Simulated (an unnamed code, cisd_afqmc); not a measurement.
System: CH₃O, charge 0, doublet.
wB97X-D3(BJ)/def2-SVP geometry:
```xyz
5

C     -0.2340    -0.2554    -0.5309
O      0.2507     0.3640     0.4154
H      0.3690    -0.9733    -1.1276
H     -1.3052    -0.1484    -0.8067
H      0.3354    -0.2571     1.7970
```
Charge 0, spin multiplicity 2.

Total energies in cc-pVTZ, 13 correlated electrons, 2 frozen orbitals. Radicals and triplets start from unrestricted determinants; spin-orbit coupling is neglected. Cores are frozen in correlated methods. No relativity. AFQMC/CISD: phaseless, guided by CISD from CCSD amplitudes; bars are statistical, one sigma. Outlying blocks are dropped, and bars are widened where a walk drifts. Over all cases where full CI ran beside it in this data, AFQMC minus full CI had a median of +0.1 mEh and passed +0.4 mEh in a tenth of the cases. The UHF reference of CH3O (saddle point or complex, doublet) is spin-contaminated (<S^2> up to 0.20 over the pure value in the sets run).

| method | program | energy (Eh) | minus AFQMC/CISD (mEh) |
|---|---|---|---|
| HF | unnamed code | -114.38643 | 431.0 ± 0.3 |
| MP2 | unnamed code | -114.77206 | 45.4 ± 0.3 |
| CCSD | unnamed code | -114.79896 | 18.5 ± 0.3 |
| CCSD(T) | unnamed code | -114.81587 | 1.5 ± 0.3 |
| AFQMC/CISD | cisd_afqmc | -114.8174 ± 0.0003 | 0.0 |

The unnamed code is a first-principles code.
